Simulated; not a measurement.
Os30+, 46 electrons, occupied as [Ar] 3d10 4s1 4p6 4d10 4f1 (not the ground configuration).

Calculated with a radial shooting solver on a logarithmic mesh with Libxc functionals: Dirac Kohn-Sham, LDA (Slater exchange, Perdew-Wang correlation), spin-unpolarised, spherical densities, finite nucleus; open shells are shared between the two j in proportion to 2j + 1; Fermi nuclear charge, rms radius 5.4126 fm.

Energy parts (hartree):
part                       energy
total                 -16805.2788
kinetic                19114.5316
electron-nucleus      -40198.0840
Hartree                 4564.6781
exchange-correlation    -286.4045

Orbitals (lengths in bohr, moments of r in powers of bohr; <r^-3> diverges for s and p1/2; r(90%) holds 90 % of the orbital's charge):
| orbital | occ. | eigenvalue (hartree) | <r^-3> | <r^2> | r(90%) | <r^4> | small-component weight |
|---|---|---|---|---|---|---|---|
| 1s1/2 | 2 | -2747.609 | - | 0.0004342 | 0.0324 | 5.138e-07 | 8.25e-02 |
| 2s1/2 | 2 | -511.4329 | - | 0.006596 | 0.116 | 0.00007611 | 1.88e-02 |
| 2p1/2 | 2 | -491.5829 | - | 0.004690 | 0.102 | 0.00004554 | 1.89e-02 |
| 2p3/2 | 4 | -435.3986 | 17890 | 0.005886 | 0.113 | 0.00006794 | 1.69e-02 |
| 3s1/2 | 2 | -149.7720 | - | 0.04262 | 0.283 | 0.002735 | 6.26e-03 |
| 3p1/2 | 2 | -140.9046 | - | 0.03896 | 0.275 | 0.002394 | 6.21e-03 |
| 3p3/2 | 4 | -128.5454 | 4135 | 0.04527 | 0.295 | 0.003192 | 5.66e-03 |
| 3d3/2 | 4 | -113.6454 | 715.7 | 0.03490 | 0.268 | 0.002133 | 5.53e-03 |
| 3d5/2 | 6 | -110.9701 | 603.3 | 0.03661 | 0.274 | 0.002326 | 5.38e-03 |
| 4s1/2 | 1 | -59.65163 | - | 0.1862 | 0.578 | 0.04876 | 2.41e-03 |
| 4p1/2 | 2 | -55.86553 | - | 0.1865 | 0.583 | 0.04983 | 2.34e-03 |
| 4p3/2 | 4 | -52.37699 | 1188 | 0.2099 | 0.617 | 0.06274 | 2.16e-03 |
| 4d3/2 | 4 | -46.15749 | 196.1 | 0.2069 | 0.623 | 0.06363 | 2.02e-03 |
| 4d5/2 | 6 | -45.44001 | 163.7 | 0.2138 | 0.632 | 0.06775 | 1.97e-03 |
| 4f5/2 | 0.428571 | -37.84376 | 39.85 | 0.1906 | 0.615 | 0.05860 | 1.72e-03 |
| 4f7/2 | 0.571429 | -37.65662 | 38.39 | 0.1932 | 0.619 | 0.06008 | 1.70e-03 |
| 5s1/2 | 0 | -31.32268 | - | 0.6064 | 1.02 | 0.4940 | 1.12e-03 |
| 5p1/2 | 0 | -29.62968 | - | 0.6284 | 1.05 | 0.5346 | 1.08e-03 |
| 5p3/2 | 0 | -28.32216 | 453.5 | 0.6866 | 1.09 | 0.6365 | 1.03e-03 |

The highest occupied level is 4f7/2 at -1024.7 eV. The density falls to 0.001 e/bohr^3 at r = 1.20 bohr. The electron density at the nucleus is 1.661e+06 e/bohr^3.

Timing: the calculation behind this took 0.13 s (wall time) on one thread of Intel Xeon Platinum 8488C. The host was shared, so the time is rough.
